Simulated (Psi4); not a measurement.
HgI, doublet, geometry from GFN2-xTB (such geometries of metal compounds can be far from the true shape) (the spin is typed, not shown lowest) (core potentials on Hg, I), atoms displaced at random by about 0.05 Å a coordinate.

Here is a job for Psi4.
```
memory 2 GB

molecule {
0 2
  Hg    0.02089830   -0.04488872   -1.22134097
  I    -0.05528007   -0.03148486    1.87761363
}

set basis def2-svp
set reference uks

optimize('b3lyp')
print_variables()
```

What does this run give for the dipole moment, <S^2>, total energy at the end of the optimisation, nuclear repulsion energy, number of basis functions?


The dipole moment is 2.25 D. The <S^2> is 0.754. The total energy at the end of the optimisation comes out as -451.3583 Eh and the nuclear repulsion energy comes out as 90.9391 Eh. The number of basis functions is 58.

These values belong to the state on which the SCF converged, which isn't shown to be the lowest.

Roughly what does it cost on one core?

very roughly 40 core-seconds.
